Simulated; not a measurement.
C2H5OSi can be A, `C=C[SiH2][O]`•, or B, `C=C[SiH]O`•.

Computed with an electronic-structure code on PBE0-D4/def2-TZVP structures; ΔE is electronic, products minus reactants. CCSD(T)/CBS adds triple-zeta CCSD(T) − MP2 to the extrapolated MP2 energy (def2 sets, frozen cores). DFT in def2-TZVPP. B3LYP here is the variant with VWN-RPA as its local correlation; programs differ in this. No spin–orbit coupling; open shells (•) take unrestricted orbitals. Each species was taken in one conformer, which may not be the lowest.

Which is lower in electronic energy at CCSD(T)/CBS, and by how much? (An estimate is asked.)

Computed: B, by 118.5 kJ/mol.

Give E(B) − E(A) in kJ/mol with CCSD/def2-TZVPP, BLYP-D4, B3LYP, PBE0-D4, r2SCAN-D4, B2PLYP, PBE-D4. (An estimate is asked.)

Computed: CCSD/def2-TZVPP -106.3, BLYP-D4 -107.7, B3LYP -105.6, PBE0-D4 -117.6, r2SCAN-D4 -114.9, B2PLYP -113.9, PBE-D4 -121.3. None reverses the order clearly.

Does the order hold for the free energy at 298.15 K (harmonic terms from PBE0-D4)? (Estimate.)

The calculation gave: Yes: G(B) − G(A) = -111.4 kJ/mol, for one conformer each.

Largest T1 diagnostic: 0.027.

From BLYP to BHLYP (50 % exact exchange), in def2-TZVPP and without D4, E(B) − E(A) moves by +13.8 kJ/mol. In def2-TZVPP, CCSD(T) changes the Hartree–Fock value by −59.4 kJ/mol (the triples alone add −5.6 kJ/mol) and MP2 changes it by −75.6 kJ/mol.

Wall-clock times of runs on species here (9 atoms): BLYP-D4/def2-TZVPP single point (2 runs), 2.1 to 4.3 s each; PBE0-D4/def2-TZVPP single point (2 runs), 3.2 to 8.5 s each; PBE0-D4/def2-TZVP relaxation (2 runs), 25 s to 1.7 min each; CCSD(T)/def2-TZVPP single point (2 runs), 2.7 to 3.3 min each. They ran on 4 threads of Arm Neoverse V1 or Arm Neoverse V2. The hosts were shared, and the program was a development build.
